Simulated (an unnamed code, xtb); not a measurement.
Breaking the Se4–H5 bond in CdH2OSe (SMILES [OH][Cd][SeH]) (multiplicity 1 held, fragments rigid). Energies count from the point at 1.473 Å.
Geometry at that point (charge 0, multiplicity 1):
```json
[
 {"atom": "Cd", "x (Å)": "0.4354", "y (Å)": "-0.5866", "z (Å)": "-0.1057"},
 {"atom": "O", "x (Å)": "1.5014", "y (Å)": "-2.2292", "z (Å)": "-0.4538"},
 {"atom": "H", "x (Å)": "2.3793", "y (Å)": "-2.1969", "z (Å)": "-0.0591"},
 {"atom": "Se", "x (Å)": "-0.9919", "y (Å)": "1.3929", "z (Å)": "0.2152"},
 {"atom": "H", "x (Å)": "-1.5669", "y (Å)": "0.8277", "z (Å)": "1.4481"}
]
```

R- and RO- levels are restricted; in cc, def2 and unpolarised 6-31G sets they are followed outwards from rest. U- levels take the lowest unrestricted solution at each point, which mixes spins at long bonds. Curves can end on different states.

Correlated levels freeze the cores. Filled d and f shells under p-block atoms count as core.

The values were computed with the unnamed code with Gaussian orbitals; xtb for the GFN methods. Values without a source in brackets are computed. In def2 rows elements past Kr take small-core potentials, without spin–orbit coupling. The GFN methods have no spin term and hold the electronic entropy of 300 K.

Question: One of these levels gives 97.85 kcal/mol for the energy at R = 4.714 Å. Which one is it?
A) R-CCSD(T)/def2-SVP
B) GFN2-xTB
C) R-MP2/def2-SVP
D) U-HF/def2-SVP

Answer: C, R-MP2/def2-SVP. The others give 82.62 (GFN2-xTB), 58.06 (U-HF/def2-SVP), 70.32 (R-CCSD(T)/def2-SVP). At so long a bond restricted CCSD(T) breaks down and here falls below U-CCSD(T)/def2-SVP: its value reflects a failure of the method and is not the bond's true energy.

Doubts at one or more of the structures used: a spin-contaminated determinant (U-HF/def2-SVP); a restricted determinant that unrestricted orbitals would lower (R-MP2/def2-SVP, R-CCSD(T)/def2-SVP); other coupled-cluster roots lie near (R-CCSD(T)/def2-SVP).
